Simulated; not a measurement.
Geometry (Å), basis def2-TZVP:
```xyz
11

C     -1.82816     0.05678     0.01227
C     -0.40232    -0.25340    -0.35690
O     -0.05007    -0.93990    -1.27754
O      0.45034     0.34439     0.48754
C      1.83247     0.12654     0.24269
H     -2.50053    -0.44397    -0.67707
H     -1.98560     1.13155    -0.02740
H     -2.01934    -0.27648     1.02920
H      2.10020     0.47352    -0.75730
H      2.36886     0.69189     1.00041
H      2.06823    -0.93691     0.31896
```

Output of a run of the program:

```
Functional definition: B3LYP
integrals: 0.09 GiB planned
1106 factors; their error is unknown
mean field: 0.92 GiB planned
mean field evaluation 1: about -7296.9447 eV, gradient 7.1e1 eV
mean field evaluation 2: about -7290.7230 eV, gradient 9.1e1 eV
mean field evaluation 4: about -7306.3371 eV, gradient 4.8e0 eV
mean field evaluation 8: about -7306.3819 eV, gradient 3.4e-1 eV
mean field evaluation 16: about -7306.3745 eV, gradient 3.8e-4 eV
mean field -7306.37453561 eV, -268.5043117450 hartree, gradient 4.0e-5 eV, S^2 0.000000; 0 other end points of the search recorded, 0 dependent functions left out
the calculation of the forces begins
reference -7306.37479252 eV, -268.5043211866 hartree; 20, 20 occupied and 171, 171 virtual orbitals, 1106 factors
relax step   1: F+E_penalty+E_count = -7306.67469480 eV  Δ(F+E_penalty+E_count) = +0.000e0 eV  max|allowed force component| = 3.857e-1 eV/Å  Δτ_max = 0.0000 Å  (30 SCF iters, accepted)
these checks for a lower state are left out or cut short: starts, cluster_reference, orbital_swaps, neighbouring_geometries, increment
integrals: 0.09 GiB planned
1106 factors; their error is unknown
mean field: 0.92 GiB planned
mean field -7306.38050587 eV, -268.5045311483 hartree, gradient 1.1e-5 eV, S^2 0.000000; 0 other end points of the search recorded, 0 dependent functions left out
the calculation of the forces begins
reference -7306.38076285 eV, -268.5045405919 hartree; 20, 20 occupied and 171, 171 virtual orbitals, 1106 factors
relax step   2: F+E_penalty+E_count = -7306.68000224 eV  Δ(F+E_penalty+E_count) = -5.307e-3 eV  max|allowed force component| = 2.299e-1 eV/Å  Δτ_max = 0.0117 Å  (34 SCF iters, accepted)
these checks for a lower state are left out or cut short: starts, cluster_reference, orbital_swaps, neighbouring_geometries, increment
integrals: 0.09 GiB planned
1106 factors; their error is unknown
mean field: 0.92 GiB planned
mean field evaluation 32: about -7306.3821 eV, gradient 1.0e-5 eV
mean field -7306.38212144 eV, -268.5045905192 hartree, gradient 1.0e-5 eV, S^2 0.000000; 0 other end points of the search recorded, 0 dependent functions left out
the calculation of the forces begins
reference -7306.38237828 eV, -268.5045999580 hartree; 20, 20 occupied and 171, 171 virtual orbitals, 1106 factors
relax step   3: F+E_penalty+E_count = -7306.68134406 eV  Δ(F+E_penalty+E_count) = -1.342e-3 eV  max|allowed force component| = 5.387e-2 eV/Å  Δτ_max = 0.0064 Å  (34 SCF iters, accepted)
these checks for a lower state are left out or cut short: starts, cluster_reference, orbital_swaps, neighbouring_geometries, increment
integrals: 0.09 GiB planned
1106 factors; their error is unknown
mean field: 0.92 GiB planned
mean field -7306.38211838 eV, -268.5045904069 hartree, gradient 1.0e-5 eV, S^2 0.000000; 0 other end points of the search recorded, 0 dependent functions left out
the calculation of the forces begins
reference -7306.38237511 eV, -268.5045998413 hartree; 20, 20 occupied and 171, 171 virtual orbitals, 1106 factors
relax step   4: F+E_penalty+E_count = -7306.68140629 eV  Δ(F+E_penalty+E_count) = -6.223e-5 eV  max|allowed force component| = 3.374e-2 eV/Å  Δτ_max = 0.0040 Å  (34 SCF iters, accepted)
these checks for a lower state are left out or cut short: starts, cluster_reference, orbital_swaps, neighbouring_geometries, increment
integrals: 0.09 GiB planned
1106 factors; their error is unknown
mean field: 0.92 GiB planned
mean field -7306.38212788 eV, -268.5045907560 hartree, gradient 1.0e-5 eV, S^2 0.000000; 0 other end points of the search recorded, 0 dependent functions left out
the calculation of the forces begins
reference -7306.38238457 eV, -268.5046001890 hartree; 20, 20 occupied and 171, 171 virtual orbitals, 1106 factors
relax step   5: F+E_penalty+E_count = -7306.68145755 eV  Δ(F+E_penalty+E_count) = -5.126e-5 eV  max|allowed force component| = 7.588e-3 eV/Å  Δτ_max = 0.0024 Å  (35 SCF iters, accepted)
these checks for a lower state are left out or cut short: starts, cluster_reference, orbital_swaps, neighbouring_geometries, increment
integrals: 0.09 GiB planned
1106 factors; their error is unknown
mean field: 0.92 GiB planned
mean field -7306.38211995 eV, -268.5045904647 hartree, gradient 1.0e-5 eV, S^2 0.000000; 0 other end points of the search recorded, 0 dependent functions left out
the calculation of the forces begins
reference -7306.38237664 eV, -268.5045998975 hartree; 20, 20 occupied and 171, 171 virtual orbitals, 1106 factors
relax step   6: F+E_penalty+E_count = -7306.68146043 eV  Δ(F+E_penalty+E_count) = -2.885e-6 eV  max|allowed force component| = 2.954e-3 eV/Å  Δτ_max = 0.0005 Å  (35 SCF iters, accepted)
these checks for a lower state are left out or cut short: starts, cluster_reference, orbital_swaps, neighbouring_geometries, increment
integrals: 0.09 GiB planned
1106 factors; their error is unknown
mean field: 0.92 GiB planned
mean field -7306.38211379 eV, -268.5045902382 hartree, gradient 1.0e-5 eV, S^2 0.000000; 0 other end points of the search recorded, 0 dependent functions left out
the calculation of the forces begins
reference -7306.38237047 eV, -268.5045996709 hartree; 20, 20 occupied and 171, 171 virtual orbitals, 1106 factors
relax step   7: F+E_penalty+E_count = -7306.68146284 eV  Δ(F+E_penalty+E_count) = -2.406e-6 eV  max|allowed force component| = 2.726e-3 eV/Å  Δτ_max = 0.0011 Å  (35 SCF iters, accepted)
these checks for a lower state are left out or cut short: starts, cluster_reference, orbital_swaps, neighbouring_geometries, increment
integrals: 0.09 GiB planned
1106 factors; their error is unknown
mean field: 0.92 GiB planned
mean field evaluation 64: about -7306.3818 eV, gradient 5.0e-1 eV
mean field -7306.38211136 eV, -268.5045901488 hartree, gradient 1.0e-5 eV, S^2 0.000000; 0 other end points of the search recorded, 0 dependent functions left out
the calculation of the forces begins
reference -7306.38236803 eV, -268.5045995812 hartree; 20, 20 occupied and 171, 171 virtual orbitals, 1106 factors
relax step   8: F+E_penalty+E_count = -7306.68146697 eV  Δ(F+E_penalty+E_count) = -4.129e-6 eV  max|allowed force component| = 3.825e-3 eV/Å  Δτ_max = 0.0028 Å  (35 SCF iters, accepted)
these checks for a lower state are left out or cut short: starts, cluster_reference, orbital_swaps, neighbouring_geometries, increment
integrals: 0.09 GiB planned
1106 factors; their error is unknown
mean field: 0.92 GiB planned
mean field -7306.38003474 eV, -268.5045138343 hartree, gradient 1.0e-5 eV, S^2 0.000000; 0 other end points of the search recorded, 0 dependent functions left out
the calculation of the forces begins
reference -7306.38029149 eV, -268.5045232697 hartree; 20, 20 occupied and 171, 171 virtual orbitals, 1106 factors
relax step   9: F+E_penalty+E_count = -7306.67916853 eV  Δ(F+E_penalty+E_count) = +2.298e-3 eV  max|allowed force component| = 4.107e-1 eV/Å  Δτ_max = 0.0066 Å  (34 SCF iters, rejected (line search))
these checks for a lower state are left out or cut short: starts, cluster_reference, orbital_swaps, neighbouring_geometries, increment
integrals: 0.09 GiB planned
1106 factors; their error is unknown
mean field: 0.93 GiB planned
mean field -7306.38212197 eV, -268.5045905387 hartree, gradient 1.0e-5 eV, S^2 0.000000; 0 other end points of the search recorded, 0 dependent functions left out
the calculation of the forces begins
reference -7306.38237864 eV, -268.5045999713 hartree; 20, 20 occupied and 171, 171 virtual orbitals, 1106 factors
relax step  10: F+E_penalty+E_count = -7306.68146952 eV  Δ(F+E_penalty+E_count) = -2.548e-6 eV  max|allowed force component| = 2.324e-3 eV/Å  Δτ_max = 0.0025 Å  (35 SCF iters, accepted)
these checks for a lower state are left out or cut short: starts, cluster_reference, orbital_swaps, neighbouring_geometries, increment
integrals: 0.09 GiB planned
1106 factors; their error is unknown
mean field: 0.92 GiB planned
mean field -7306.38212656 eV, -268.5045907073 hartree, gradient 1.0e-5 eV, S^2 0.000000; 0 other end points of the search recorded, 0 dependent functions left out
the calculation of the forces begins
reference -7306.38238324 eV, -268.5046001401 hartree; 20, 20 occupied and 171, 171 virtual orbitals, 1106 factors
relax step  11: F+E_penalty+E_count = -7306.68146991 eV  Δ(F+E_penalty+E_count) = -3.923e-7 eV  max|allowed force component| = 5.926e-4 eV/Å  Δτ_max = 0.0005 Å  (35 SCF iters, accepted)
integrals: 0.09 GiB planned
1106 factors; their error is unknown
mean field: 0.92 GiB planned
mean field evaluation 96: about -7306.3821 eV, gradient 1.0e-5 eV
mean field -7306.38212656 eV, -268.5045907073 hartree, gradient 1.0e-5 eV, S^2 0.000000; 1 other end points of the search recorded, 0 dependent functions left out
the calculation of the forces begins
reference -7306.38238324 eV, -268.5046001401 hartree; 20, 20 occupied and 171, 171 virtual orbitals, 1106 factors
Total energy: -7306.68172658 eV, -268.5156008052 hartree
Atom 0 at    -1.832883     0.055659     0.010182 Å, force    -0.000239    -0.000007    -0.000014 eV/Å
Atom 1 at    -0.406791    -0.254375    -0.352471 Å, force     0.000479     0.000377    -0.000419 eV/Å
Atom 2 at    -0.050924    -0.947820    -1.270108 Å, force    -0.000229    -0.000313     0.000065 eV/Å
Atom 3 at     0.450518     0.353086     0.494015 Å, force    -0.000593     0.000063     0.000348 eV/Å
Atom 4 at     1.844497     0.125018     0.238073 Å, force     0.000374    -0.000101    -0.000108 eV/Å
Atom 5 at    -2.500922    -0.450462    -0.680596 Å, force     0.000036    -0.000021    -0.000008 eV/Å
Atom 6 at    -2.000331     1.132745    -0.030178 Å, force     0.000036     0.000021     0.000105 eV/Å
Atom 7 at    -2.035843    -0.267927     1.031789 Å, force    -0.000073    -0.000068     0.000051 eV/Å
Atom 8 at     2.113764     0.484405    -0.754452 Å, force     0.000103    -0.000019     0.000045 eV/Å
Atom 9 at     2.377461     0.681186     1.004109 Å, force     0.000030    -0.000019    -0.000068 eV/Å
Atom 10 at     2.075546    -0.937511     0.304502 Å, force     0.000076     0.000087     0.000001 eV/Å
Dipole moment:     0.008759     0.235996     0.316283 e Å
```

Write an input that produces this run.

This is not unique; one that fits is 
Input:
```yaml
crystal:
  periodic: [false, false, false]
  atoms:
    - {symbol: C, position_ang: [-1.82816023, 0.05677557, 0.01227482]}
    - {symbol: C, position_ang: [-0.40231592, -0.25339973, -0.35690244]}
    - {symbol: O, position_ang: [-0.05007332, -0.93990202, -1.27754097]}
    - {symbol: O, position_ang: [0.45034167, 0.34439399, 0.48754265]}
    - {symbol: C, position_ang: [1.83247415, 0.12653686, 0.24269340]}
    - {symbol: H, position_ang: [-2.50052868, -0.44397230, -0.67706759]}
    - {symbol: H, position_ang: [-1.98559668, 1.13155249, -0.02740285]}
    - {symbol: H, position_ang: [-2.01934277, -0.27648078, 1.02919825]}
    - {symbol: H, position_ang: [2.10020232, 0.47351552, -0.75729645]}
    - {symbol: H, position_ang: [2.36885917, 0.69189160, 1.00041117]}
    - {symbol: H, position_ang: [2.06823286, -0.93690706, 0.31895623]}
basis:
  gaussian:
    orbitals: def2-TZVP
hamiltonian:
  xc: b3lyp
  dispersion: d3bj
relax: {f_tol: 0.002, max_steps: 150}
```
